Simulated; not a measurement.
# Molecular dynamics of AlF$_{3}$H$_{5}$N

Input:

```yaml
crystal:
  periodic: [false, false, false]
  atoms:
    - { symbol: Al, position_ang: [-0.559734, -0.6042, 0.671549] }
    - { symbol: H, position_ang: [1.206579, -0.927789, 0.888413] }
    - { symbol: F, position_ang: [-1.027232, -2.142004, 0.253922] }
    - { symbol: F, position_ang: [-0.92956, 0.060915, 2.146811] }
    - { symbol: H, position_ang: [0.714276, 0.804319, -0.820304] }
    - { symbol: "N", position_ang: [-0.608921, 0.625411, -0.727313] }
    - { symbol: H, position_ang: [1.464215, -0.326549, 0.341998] }
    - { symbol: F, position_ang: [1.799623, 0.710684, -0.626208] }
    - { symbol: H, position_ang: [-0.990583, 0.286044, -1.612094] }
    - { symbol: H, position_ang: [-1.068764, 1.513168, -0.516675] }
basis:
  gaussian: { orbitals: def2-SVP }
hamiltonian:
  xc: r2scan
  dispersion: d4
md:
  timestep: 0.5
  n_steps: 200
  ensemble: nve
  temperature: 100.0
  initial_velocities: maxwell_boltzmann
  seed: 9276
```

Command:

```bash
$ dft run input.yaml --threads 2 --pin off --max-ram 3072MiB --backend cpu --events-out ev --progress --plain --runs-dir out
```

It starts at the highest image of a converged band. Of that band: A vibrational analysis at the climbing image gives one clearly imaginary mode, 585i cm⁻¹, and a faint second one (12i cm⁻¹) that may be numerical noise or a soft torsion: probably a first-order saddle point.

Output, in part (one step line in 4, the closing report, with atoms numbered from 0):

```
md step     0: t =     0.00 fs  T =   100.0 K  F+E_penalty+E_count = -16309.13556792 eV  E_kin = 0.103408 eV  conserved = -16309.03215992 eV  (26 SCF iters)
md step     4: t =     2.00 fs  T =    82.0 K  F+E_penalty+E_count = -16309.11677615 eV  E_kin = 0.084832 eV  conserved = -16309.03194399 eV  (30 SCF iters)
md step     8: t =     4.00 fs  T =    61.0 K  F+E_penalty+E_count = -16309.09509371 eV  E_kin = 0.063122 eV  conserved = -16309.03197169 eV  (30 SCF iters)
md step    12: t =     6.00 fs  T =    43.3 K  F+E_penalty+E_count = -16309.07665519 eV  E_kin = 0.044794 eV  conserved = -16309.03186072 eV  (31 SCF iters)
md step    16: t =     8.00 fs  T =    47.0 K  F+E_penalty+E_count = -16309.08052727 eV  E_kin = 0.048628 eV  conserved = -16309.03189905 eV  (30 SCF iters)
md step    20: t =    10.00 fs  T =    63.5 K  F+E_penalty+E_count = -16309.09772080 eV  E_kin = 0.065670 eV  conserved = -16309.03205037 eV  (30 SCF iters)
md step    24: t =    12.00 fs  T =    65.1 K  F+E_penalty+E_count = -16309.09932605 eV  E_kin = 0.067351 eV  conserved = -16309.03197490 eV  (30 SCF iters)
md step    28: t =    14.00 fs  T =    58.8 K  F+E_penalty+E_count = -16309.09286710 eV  E_kin = 0.060841 eV  conserved = -16309.03202570 eV  (30 SCF iters)
md step    32: t =    16.00 fs  T =    44.1 K  F+E_penalty+E_count = -16309.07747696 eV  E_kin = 0.045638 eV  conserved = -16309.03183916 eV  (30 SCF iters)
md step    36: t =    18.00 fs  T =    50.5 K  F+E_penalty+E_count = -16309.08422390 eV  E_kin = 0.052264 eV  conserved = -16309.03196039 eV  (28 SCF iters)
md step    40: t =    20.00 fs  T =    62.1 K  F+E_penalty+E_count = -16309.09616191 eV  E_kin = 0.064218 eV  conserved = -16309.03194346 eV  (30 SCF iters)
md step    44: t =    22.00 fs  T =    74.6 K  F+E_penalty+E_count = -16309.10912807 eV  E_kin = 0.077092 eV  conserved = -16309.03203575 eV  (30 SCF iters)
md step    48: t =    24.00 fs  T =    71.0 K  F+E_penalty+E_count = -16309.10545723 eV  E_kin = 0.073422 eV  conserved = -16309.03203485 eV  (30 SCF iters)
md step    52: t =    26.00 fs  T =    53.1 K  F+E_penalty+E_count = -16309.08683876 eV  E_kin = 0.054943 eV  conserved = -16309.03189604 eV  (30 SCF iters)
md step    56: t =    28.00 fs  T =    45.0 K  F+E_penalty+E_count = -16309.07848312 eV  E_kin = 0.046517 eV  conserved = -16309.03196597 eV  (30 SCF iters)
md step    60: t =    30.00 fs  T =    42.0 K  F+E_penalty+E_count = -16309.07528840 eV  E_kin = 0.043423 eV  conserved = -16309.03186585 eV  (30 SCF iters)
md step    64: t =    32.00 fs  T =    53.9 K  F+E_penalty+E_count = -16309.08775807 eV  E_kin = 0.055702 eV  conserved = -16309.03205631 eV  (29 SCF iters)
md step    68: t =    34.00 fs  T =    55.0 K  F+E_penalty+E_count = -16309.08877845 eV  E_kin = 0.056886 eV  conserved = -16309.03189232 eV  (29 SCF iters)
md step    72: t =    36.00 fs  T =    67.5 K  F+E_penalty+E_count = -16309.10182747 eV  E_kin = 0.069826 eV  conserved = -16309.03200141 eV  (29 SCF iters)
md step    76: t =    38.00 fs  T =    74.0 K  F+E_penalty+E_count = -16309.10863466 eV  E_kin = 0.076571 eV  conserved = -16309.03206328 eV  (29 SCF iters)
md step    80: t =    40.00 fs  T =    63.3 K  F+E_penalty+E_count = -16309.09741016 eV  E_kin = 0.065501 eV  conserved = -16309.03190873 eV  (29 SCF iters)
md step    84: t =    42.00 fs  T =    62.6 K  F+E_penalty+E_count = -16309.09661918 eV  E_kin = 0.064698 eV  conserved = -16309.03192087 eV  (29 SCF iters)
md step    88: t =    44.00 fs  T =    75.9 K  F+E_penalty+E_count = -16309.11042001 eV  E_kin = 0.078500 eV  conserved = -16309.03192019 eV  (29 SCF iters)
md step    92: t =    46.00 fs  T =    93.4 K  F+E_penalty+E_count = -16309.12874498 eV  E_kin = 0.096557 eV  conserved = -16309.03218760 eV  (29 SCF iters)
md step    96: t =    48.00 fs  T =    81.6 K  F+E_penalty+E_count = -16309.11623607 eV  E_kin = 0.084432 eV  conserved = -16309.03180370 eV  (29 SCF iters)
md step   100: t =    50.00 fs  T =    97.1 K  F+E_penalty+E_count = -16309.13252801 eV  E_kin = 0.100418 eV  conserved = -16309.03211029 eV  (29 SCF iters)
md step   104: t =    52.00 fs  T =    96.5 K  F+E_penalty+E_count = -16309.13190713 eV  E_kin = 0.099840 eV  conserved = -16309.03206676 eV  (29 SCF iters)
md step   108: t =    54.00 fs  T =    81.1 K  F+E_penalty+E_count = -16309.11568660 eV  E_kin = 0.083862 eV  conserved = -16309.03182495 eV  (29 SCF iters)
md step   112: t =    56.00 fs  T =    95.2 K  F+E_penalty+E_count = -16309.13049175 eV  E_kin = 0.098469 eV  conserved = -16309.03202247 eV  (29 SCF iters)
md step   116: t =    58.00 fs  T =   104.2 K  F+E_penalty+E_count = -16309.13987078 eV  E_kin = 0.107742 eV  conserved = -16309.03212908 eV  (28 SCF iters)
md step   120: t =    60.00 fs  T =    96.6 K  F+E_penalty+E_count = -16309.13171171 eV  E_kin = 0.099862 eV  conserved = -16309.03184945 eV  (29 SCF iters)
md step   124: t =    62.00 fs  T =   113.1 K  F+E_penalty+E_count = -16309.14908222 eV  E_kin = 0.116938 eV  conserved = -16309.03214427 eV  (29 SCF iters)
md step   128: t =    64.00 fs  T =   110.9 K  F+E_penalty+E_count = -16309.14673828 eV  E_kin = 0.114668 eV  conserved = -16309.03207029 eV  (29 SCF iters)
md step   132: t =    66.00 fs  T =    96.2 K  F+E_penalty+E_count = -16309.13132577 eV  E_kin = 0.099508 eV  conserved = -16309.03181787 eV  (29 SCF iters)
md step   136: t =    68.00 fs  T =   112.0 K  F+E_penalty+E_count = -16309.14794641 eV  E_kin = 0.115774 eV  conserved = -16309.03217243 eV  (29 SCF iters)
md step   140: t =    70.00 fs  T =   100.0 K  F+E_penalty+E_count = -16309.13541923 eV  E_kin = 0.103422 eV  conserved = -16309.03199752 eV  (30 SCF iters)
md step   144: t =    72.00 fs  T =    94.8 K  F+E_penalty+E_count = -16309.12996495 eV  E_kin = 0.098057 eV  conserved = -16309.03190818 eV  (30 SCF iters)
md step   148: t =    74.00 fs  T =   106.9 K  F+E_penalty+E_count = -16309.14279250 eV  E_kin = 0.110539 eV  conserved = -16309.03225364 eV  (30 SCF iters)
md step   152: t =    76.00 fs  T =    81.3 K  F+E_penalty+E_count = -16309.11587315 eV  E_kin = 0.084116 eV  conserved = -16309.03175728 eV  (30 SCF iters)
md step   156: t =    78.00 fs  T =    93.6 K  F+E_penalty+E_count = -16309.12895517 eV  E_kin = 0.096834 eV  conserved = -16309.03212138 eV  (30 SCF iters)
md step   160: t =    80.00 fs  T =    86.2 K  F+E_penalty+E_count = -16309.12124645 eV  E_kin = 0.089110 eV  conserved = -16309.03213598 eV  (30 SCF iters)
md step   164: t =    82.00 fs  T =    67.0 K  F+E_penalty+E_count = -16309.10110565 eV  E_kin = 0.069300 eV  conserved = -16309.03180612 eV  (30 SCF iters)
md step   168: t =    84.00 fs  T =    77.2 K  F+E_penalty+E_count = -16309.11206290 eV  E_kin = 0.079780 eV  conserved = -16309.03228240 eV  (29 SCF iters)
md step   172: t =    86.00 fs  T =    50.3 K  F+E_penalty+E_count = -16309.08386118 eV  E_kin = 0.052041 eV  conserved = -16309.03181971 eV  (28 SCF iters)
md step   176: t =    88.00 fs  T =    53.0 K  F+E_penalty+E_count = -16309.08678868 eV  E_kin = 0.054781 eV  conserved = -16309.03200801 eV  (30 SCF iters)
md step   180: t =    90.00 fs  T =    55.7 K  F+E_penalty+E_count = -16309.08976329 eV  E_kin = 0.057563 eV  conserved = -16309.03220049 eV  (29 SCF iters)
md step   184: t =    92.00 fs  T =    39.5 K  F+E_penalty+E_count = -16309.07266339 eV  E_kin = 0.040880 eV  conserved = -16309.03178375 eV  (31 SCF iters)
md step   188: t =    94.00 fs  T =    56.2 K  F+E_penalty+E_count = -16309.09034021 eV  E_kin = 0.058102 eV  conserved = -16309.03223848 eV  (29 SCF iters)
md step   192: t =    96.00 fs  T =    45.5 K  F+E_penalty+E_count = -16309.07896409 eV  E_kin = 0.047034 eV  conserved = -16309.03193032 eV  (27 SCF iters)
md step   196: t =    98.00 fs  T =    48.3 K  F+E_penalty+E_count = -16309.08187109 eV  E_kin = 0.049954 eV  conserved = -16309.03191670 eV  (30 SCF iters)
md step   200: t =   100.00 fs  T =    62.7 K  F+E_penalty+E_count = -16309.09716858 eV  E_kin = 0.064879 eV  conserved = -16309.03228998 eV  (28 SCF iters)
Total energy: -16309.09718056 eV, -599.3482666826 hartree
Atom 0 at    -0.800100    -0.572979     0.657930 Å, force     0.696441     0.070900     0.037071 eV/Å
Atom 1 at     1.185349    -1.174703     1.089002 Å, force     0.051839    -0.079946     0.064769 eV/Å
Atom 2 at    -0.949595    -2.180576     0.297413 Å, force    -0.221440    -0.065293     0.036743 eV/Å
Atom 3 at    -0.904770     0.001315     2.212324 Å, force    -0.192746    -0.052835    -0.195696 eV/Å
Atom 4 at     1.085072     0.809020    -0.864035 Å, force    -0.370191    -0.031015     0.074242 eV/Å
Atom 5 at    -0.643839     0.597503    -0.699716 Å, force    -0.002896    -0.206431    -0.397295 eV/Å
Atom 6 at     1.492301    -0.623184     0.651032 Å, force    -0.122320     0.082653    -0.069644 eV/Å
Atom 7 at     2.032513     0.808599    -0.756836 Å, force     0.204635    -0.021117     0.026569 eV/Å
Atom 8 at    -0.898026     0.340314    -1.662465 Å, force     0.034178     0.026385     0.409946 eV/Å
Atom 9 at    -0.939699     1.554696    -0.543570 Å, force    -0.077501     0.276699     0.013295 eV/Å
Dipole moment:    -0.480641     0.236420    -0.326890 e Å
```

All steps were run. The conserved energy stayed within 0.047 meV per atom of its start (net change -0.013 meV per atom), so the integration is sound. A run of 0.1 ps of so small a system gives no equilibrium averages. The orbitals stay closed-shell, which can raise the energy where a bond breaks towards radicals; this wasn't checked here.

The step under study would form Al1–N6, H5–F8, H2–H7 and break Al1–H2, H5–N6, H7–F8. These pairs go: Al1–N6 1.86 → 1.80 Å, H5–F8 1.11 → 0.95 Å, H2–H7 0.85 → 0.77 Å, Al1–H2 1.81 → 2.12 Å, H5–N6 1.34 → 1.75 Å, H7–F8 1.46 → 2.08 Å. In the last frame they stand as after the step (other bonds may differ from the relaxed reactants and products). It ends as AlF2H2N + FH + H2. Pairs count as bonded within 1.25 times the sum of covalent radii (0.12 Å more for H–H).

Last frame:

```xyz
10
Properties=species:S:1:pos:R:3
Al -0.800 -0.573 0.658
H 1.185 -1.175 1.089
F -0.950 -2.181 0.297
F -0.905 0.001 2.212
H 1.085 0.809 -0.864
N -0.644 0.598 -0.700
H 1.492 -0.623 0.651
F 2.033 0.809 -0.757
H -0.898 0.340 -1.663
H -0.940 1.555 -0.544
```

Time of the run: 4.3 min on 2 threads of Intel(R) Xeon(R) 6975P-C (Granite Rapids), with other jobs on the host, peak memory 0.17 GiB.
